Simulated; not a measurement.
Exchange energies: the exact (Fock) value of the Kohn-Sham orbitals and density-functional approximations, as 100 (|E| - |E exact|)/|E exact|, negative where the magnitude is too small. Species: Og [Rn] 5f14 6d10 7s2 7p6; Al6+ [He] 2s2 2p3; In2+ [Kr] 4d10 5s1; Sr+ [Kr] 5s1. All-electron calculation, non-relativistic Kohn-Sham, exchange-only B88, spin-polarised, spherical densities, point nucleus. Program: a radial shooting solver on a logarithmic mesh with Libxc functionals. Every spin shell is full or empty, so the densities are truly spherical. Functionals are evaluated on that one density, not self-consistently.

functional             Og      Al6+      In2+       Sr+
exact (hartree)  -645.709  -14.3502  -153.332  -101.753
LDA                 -3.22     -9.94     -4.90     -5.43
PBEsol              -1.57     -4.34     -2.28     -2.49
OPTX                +2.29     -0.08     +1.22     +0.92
AM05                -3.09     -8.25     -4.56     -5.01
SOGGA               -1.57     -4.43     -2.30     -2.51
B86b                -0.07     -0.23     0.00     +0.05
G96                 +0.45     -0.12     +0.35     +0.33
APBE                +0.14     +0.33     +0.31     +0.40
SCAN                -0.09     +0.03     +0.18     +0.24
r2SCAN              -0.30     -0.17     -0.09     -0.04
MS2                 -0.71     +0.12     -0.58     -0.46
Tao-Mo              -0.85     -0.05     -0.80     -0.70

Run times: 4 timed runs behind this needed 0.13 to 0.51 s of wall time each, on one thread (processor not recorded).
